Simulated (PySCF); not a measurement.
## A small calculation by hand: chemical shift, span and skew from a shielding tensor

B(H)(Cl)2(MeCN) (C2H4BCl2N), SMILES CC#N.ClBCl (of its parts, which are bonded in the computed structure), neutral, multiplicity 1. Atoms are numbered in the order given.

```xyz
10

B      0.7045     0.6118     0.0000
H      0.8139     1.8159     0.0000
Cl     1.3259    -0.1673    -1.5555
Cl     1.3259    -0.1673     1.5555
C     -3.3934    -0.2044     0.0000
C     -1.9746     0.0980     0.0000
N     -0.8487     0.3289     0.0000
H     -3.6461    -0.7898     0.8971
H     -3.9757     0.7292     0.0000
H     -3.6461    -0.7898    -0.8971
```

The structure is a stationary point at B3LYP-D3(BJ)/def2-SVP. The structure was generated by enumeration; whether it is a known compound was not checked.

GIAO shieldings from KT2/pcSseg-1 (PySCF), non-relativistic, no solvent. The symmetric part of the tensor of N7 has the principal values -101.6, -94.0, 335.1 ppm. The same nucleus in NH3 has σ = 266.2 ppm at this level (PySCF, at its B3LYP-D3(BJ)/def2-TZVP geometry). Without spin–orbit terms, shifts of atoms bonded to Cl or Br come out too high.

Question: Work out the isotropic shielding, the ¹⁵N shift against NH3, the span and the skew.

Answer: 
σ(iso) = (σ11 + σ22 + σ33)/3 = 46.5 ppm. δ = σ(ref) − σ(iso) = 266.2 − (46.5) = 219.7 ppm.
Span Ω = σ33 − σ11 = 436.7 ppm. Skew κ = 3(σ(iso) − σ22)/Ω = 0.97. Tumbling in solution averages the tensor to δ; in a static solid the shielding alone would spread this spin-1/2 line over Ω.
